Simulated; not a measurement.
All-electron atom: Bk II in [Rn] 5f9 7s1. Method: scalar-relativistic Kohn-Sham, r2SCAN, spin-polarised, spherical densities, finite nucleus; open shells are filled with parallel spins first (spin-orbit coupling, left out, can overturn this in heavy ions); meta-GGA in the generalised Kohn-Sham scheme; Fermi nuclear charge, rms radius 5.82 fm (estimated from 0.836 A^(1/3) + 0.57 fm); computed with a radial shooting solver on a logarithmic mesh with Libxc functionals.

Local quantities along the radius. ELF = 1/(1 + alpha^2) is the electron localisation function; alpha = (tau - tau_W)/tau_unif compares the Pauli kinetic energy density with that of the uniform gas (summed over spins). tau is taken from the large components.

```
   r/bohr * ELF (the largest magnitude, 1, reaches the edge; | marks zero)
0.0005166 |                                                      *
0.0007114 |                                                      *
0.0009797 |                                                      *
 0.001349 |                                                      *
 0.001858 |                                                      *
 0.002559 |                                                      *
 0.003524 |                                                      *
 0.004852 |                                                     *
 0.006682 |                                                    *
 0.009203 |                                              *
  0.01267 |                             *
  0.01745 |                 *
  0.02403 |                         *
   0.0331 |                                       *
  0.04558 |                                     *
  0.06277 |                    *
  0.08644 |                          *
    0.119 |                                      *
   0.1639 |                     *
   0.2258 |                          *
   0.3109 |                                      *
   0.4282 |                  *
   0.5896 |                            *
    0.812 |                               *
    1.118 |                       *
     1.54 |                             *
    2.121 |                    *
     2.92 |       *
    4.022 |                 *
    5.539 |                              *
    7.627 |              *
     10.5 *
```

On this mesh the ELF has minima near r = 0.017, 0.074, 0.19, 0.50, 1.1, 2.9 bohr, which separate the shells, and maxima near 0.039 (0.75), 0.12 (0.70), 0.31 (0.71), 0.69 (0.64), 1.5 (0.54), 5.5 (0.56).

Run time: the run behind this needed 0.47 s of wall time on one thread (processor not recorded).
